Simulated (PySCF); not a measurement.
Caution: the restricted solution is unstable towards spin-unrestricted or complex orbitals, so a lower solution exists.

## [Fe(NH3)4]2+ (charge 2, multiplicity 1)

The numbers are results of TPSSh-D3(BJ)/def2-TZVP // PBE-D3(BJ)/def2-SVP in PySCF 2.14.0, not measurements.

* **HOMO**: -14.30 eV
* **LUMO**: -11.40 eV
* **HOMO–LUMO gap**: 2.90 eV
* **mean distance from the central atom to its bonded neighbours**: 1.992 Å
* **coordination number**: 4
* **charge on the central atom (Mulliken)**: 0.48 e
* **charge on the central atom (meta-Löwdin)**: 0.91 e
* **total energy**: -1489.5839 Ha
* **cost**: very roughly 22 core-minutes

```xyz
17

Fe    -0.4489    -0.1074    -0.2235
N      0.9118    -1.3530     0.4431
H      0.6395    -2.3473     0.3039
H      1.1157    -1.2882     1.4571
H      1.8408    -1.2813    -0.0105
N     -1.5658    -0.1741     1.4606
H     -1.0978    -0.0030     2.3701
H     -2.0428    -1.0856     1.6011
H     -2.3504     0.5060     1.4600
N      0.3275     1.6495     0.1739
H      0.5023     1.8420     1.1771
H     -0.2882     2.4313    -0.1292
H      1.2335     1.8501    -0.2876
N      0.2167    -0.1487    -2.1322
H      1.2226     0.0327    -2.3080
H     -0.2641     0.5338    -2.7496
H      0.0477    -1.0568    -2.6064
```
Charge +2, spin multiplicity 1.
